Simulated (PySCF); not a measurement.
The vertical singlet excitations below were computed for one of the candidates. Method used: TDDFT CAM-B3LYP/def2-SVPD, vertical, gas phase, core orbitals frozen in the response (PySCF 2.14.0, density-fitted response routines). Geometries: PBE0-D3(BJ)/def2-SVP, one conformer each.

```json
{"state": "S1", "λ (nm)": "225.3", "f": "0.305"}
{"state": "S2", "λ (nm)": "200.6", "f": "0.380"}
{"state": "S3", "λ (nm)": "194.2", "f": "0.138"}
{"state": "S4", "λ (nm)": "190.4", "f": "0.036"}
{"state": "S5", "λ (nm)": "178.9", "f": "0.044"}
{"state": "S6", "λ (nm)": "172.3", "f": "0.023"}
```

Question: Which structure fits? All have the formula C6H8O.
A. `O=CC1=CCCC1`
B. `C=COC(=C)C=C`
C. `O=C1C=CCCC1`

Answer: B. Its S1, at 5.50 eV, is the highest among the candidates; the nearest of the others has S1 at 3.88 eV. S1 is HOMO→LUMO (94%). Löwdin shares by element: HOMO carbon 54% or more, oxygen 14% (atoms not listed hold the other 33%); LUMO carbon 77% or more (atoms not listed hold the other 23%). At the same level the other candidates give, for their lowest levels:
- `O=C1C=CCCC1`: 321 nm (f 0.000); 207 nm (f 0.319); 182 nm (f 0.003); 174 nm (f 0.004); 167 nm (f 0.010); T1 3.37 eV; HOMO -8.60, LUMO -0.38 eV
- `O=CC1=CCCC1`: 319 nm (f 0.000); 222 nm (f 0.350); 174 nm (f 0.002); 170 nm (f 0.000); 167 nm (f 0.021); HOMO -8.79, LUMO -0.53 eV

Conformer computed: `[CH2:1]=[CH:2][O:3][C:4](=[CH2:5])[CH:6]=[CH2:7]`: C1–C2–O3–C4 -149°, C2–O3–C4–C5 21°, O3–C4–C6–C7 2°.
Triplets come from the Tamm–Dancoff approximation.

Time and hardware: 3 timed runs behind this (TDDFT CAM-B3LYP/def2-SVPD; inputs of 15 atoms) needed 32 s to 2.2 min of wall time each, on one thread of AMD EPYC 9R14 or Intel Xeon Platinum 8488C (where recorded). Some hosts were shared, so the times are rough.
